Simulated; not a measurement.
A set of 12 reactions (group exchange), with CCSD(T)/CBS values in kJ/mol:

```
                                                               reaction     ΔE
`C[N]([SiH3])[AlH][F]` + `CC(C)CO` → `CC([SiH3])CO` + `C[N](C)[AlH][F]`   95.5
                            `CBOCN` + `CNC(N)=S` → `NBOCN` + `CNC(C)=S`  -85.2
                    `FC(F)=N[SiH3]` + CH₃NH₂ → `NC/C(F)=N/[SiH3]` + H–F  -52.1
                          `NB[SeH]` + `C1=NCC1` → `[SeH]C1CC=N1` + `BN`   97.8
                  `CO[Si](F)(Cl)SC` + `FCS` → `CO[Si](F)(S)Cl` + `CSCF`  -11.8
                                      `BCCCl` + `C=N` → `BCC=N` + `CCl`  -17.2
 `[SeH][SnH2][SeH]` + `O[SiH](O)F` → `O[Si](O)(F)[SeH]` + `[SeH][SnH3]`   29.7
                      `BO[SiH2]N` + `OC(F)F` → `N[SiH2]C(O)(F)F` + `BO`  126.5
                         `N[Si](O)(Cl)Cl` + CH₄ → `C[Si](N)(O)Cl` + HCl   96.3
             `[NH2][AlH][SeH]` + `NCBO` → `NCB(O)[SeH]` + `[NH2][AlH2]`   80.6
                        `CN[SiH](N)[SiH3]` + CH₄ → `CN[SiH](C)N` + SiH₄   -8.5
    `[SiH3][O][In]([SH])[Br]` + CH₄ → `[CH3][In]([SH])[Br]` + `O[SiH3]`   56.6
```

Calculated with an electronic-structure code (gas phase, PBE0-D4/def2-TZVP geometries, no zero-point term in ΔE). CBS: MP2 limit from def2 TZ/QZ plus the TZ coupled-cluster correction, frozen cores. This one scheme is used for every species. Functionals use def2-TZVPP. def2 core potentials past Kr. For Br, In, Se, Sn outer-core shells are correlated without core-valence functions, which leaves a few kJ/mol of doubt a bond. Scalar relativity is left out up to krypton. One conformer a species, not always the lowest.

(1) Give the mean, mean absolute and largest difference (level minus CCSD(T)/CBS, kJ/mol) for: PBE-D4, r2SCAN-D4, PBE0-D4, ωB97X-V, ωB97M-V, B2PLYP, PBE0, HF/def2-TZVPP, MP2/def2-TZVPP, SCS-MP2/def2-TZVPP, CCSD/def2-TZVPP, MP2/def2-QZVPP, MP2/CBS(def2), CCSD/CBS(def2). (Estimate.)

The largest T1 diagnostic in the set is 0.015, for `CNC(C)=S` (customary mark 0.02).

CCSD(T)/CBS is a level of theory with its own doubt, and the functionals carry their triple-zeta basis error, so these figures describe this set and don't rank the functionals.

Results:

(1) The calculation gave: 
| level | mean | mean absolute | largest |
| --- | --- | --- | --- |
| PBE-D4 | -1.9 | 8.6 | -16.8 |
| r2SCAN-D4 | 0.9 | 5.8 | 18.3 |
| PBE0-D4 | -0.3 | 6.5 | 12.9 |
| ωB97X-V | 0.4 | 4.2 | 17.0 |
| ωB97M-V | -0.6 | 4.3 | 14.2 |
| B2PLYP | 1.2 | 2.9 | 15.6 |
| PBE0 | 0.4 | 7.2 | 18.5 |
| HF/def2-TZVPP | 7.0 | 9.0 | 29.2 |
| MP2/def2-TZVPP | -0.8 | 2.8 | 6.8 |
| SCS-MP2/def2-TZVPP | 0.2 | 3.3 | 8.2 |
| CCSD/def2-TZVPP | 0.1 | 2.9 | 8.9 |
| MP2/def2-QZVPP | -0.2 | 2.6 | 5.9 |
| MP2/CBS(def2) | 0.0 | 2.9 | -5.7 |
| CCSD/CBS(def2) | 0.9 | 1.3 | 3.3 |

Wall-clock times of runs on species here (2 to 15 atoms): PBE-D4/def2-TZVPP single point (46 runs), 0.2 to 6.5 s each on 2 to 4 threads, plus one NVIDIA H100 GPU for 4 of the runs; r2SCAN-D4/def2-TZVPP single point (46 runs), 0.5 to 10 s each on 2 to 4 threads, plus one NVIDIA H100 GPU for 4 of the runs; B97M-V/def2-TZVPP single point (31 runs), 0.45 to 14 s each on 2 to 4 threads; CCSD(T)/def2-QZVPP single point (12 runs), 0.75 to 77 s each on 2 threads, plus one NVIDIA H100 GPU for 3 of the runs; PBE0-D4/def2-TZVP relaxation (46 runs), 0.65 to 92 s each on 2 to 4 threads, plus one NVIDIA H100 GPU for 6 of the runs; PBE0-D4/def2-TZVP vibrational analysis (31 runs), 1.2 s to 5 min each on 2 to 4 threads. They ran on various AMD EPYC, Arm Neoverse and Intel Xeon processors (where recorded). Some hosts and some GPUs were shared, so the times are rough. The program was a development build.
